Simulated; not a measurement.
Values are calculated unless marked as measured or tabulated.
Np XLII, configuration [Kr] 4d10 4f6.

Code: a radial shooting solver on a logarithmic mesh with Libxc functionals. Model: non-relativistic Kohn-Sham, RPBE, spin-polarised, spherical densities, point nucleus; open shells are filled with parallel spins first (spin-orbit coupling, left out, can overturn this in heavy ions); relativity is left out, which matters for an element this heavy.

Energy parts (eV):
total: -690087.24
kinetic: 690000.53
electron-nucleus: -1548011.97
Hartree: 178193.41
exchange-correlation: -10269.21

Orbitals (lengths in bohr, moments of r in powers of bohr; <r^-3> diverges for s and p1/2; r(max) is where P^2 peaks; r(90%) holds 90 % of the orbital's charge):
orbital  occ.  eigenvalue (eV)  <1/r>  r(90%)   r(max)  <r^-3>
1s down     1        -104371.4  92.45  0.0289  0.01080       -
1s up       1        -104371.4  92.45  0.0289  0.01080       -
2s up       1        -19482.27  21.93   0.104  0.05839       -
2s down     1        -19481.50  21.93   0.104  0.05839       -
2p up       3        -18907.91  21.98  0.0924  0.04518   29110
2p down     3        -18907.47  21.98  0.0924  0.04518   29110
3s up       1        -6112.470  8.694   0.245   0.1574       -
3s down     1        -6099.472  8.706   0.244   0.1572       -
3p up       3        -5834.562  8.655   0.237   0.1474    6678
3p down     3        -5822.897  8.667   0.236   0.1473    6699
3d up       5        -5317.590  8.595   0.212   0.1149    1214
3d down     5        -5309.440  8.606   0.212   0.1147    1217
4s up       1        -2591.052  4.168   0.484   0.3337       -
4s down     1        -2579.920  4.156   0.485   0.3339       -
4p up       3        -2462.175  4.109   0.484   0.3290    1975
4p down     3        -2450.836  4.095   0.485   0.3294    1960
4d up       5        -2225.964  3.995   0.480   0.3135   340.7
4d down     5        -2213.766  3.980   0.481   0.3140   337.5
4f up       6        -1913.777  3.816   0.454   0.2580   93.23
4f down     0        -1898.740  3.806   0.456   0.2587   92.75

The highest occupied level is 4f up at -1913.8 eV. For comparison, the ionisation energy in NIST's Atomic Spectra Database is 1910 eV (theoretical). In exact Kohn-Sham theory the highest level is minus the ionisation energy; the functional's error, spin-orbit coupling or QED terms that a run lacks, the filling of open shells and the uncertainty of a tabulated value can all part the two.

Run time: the calculation behind this took 0.22 s of wall time on one thread (processor not recorded).
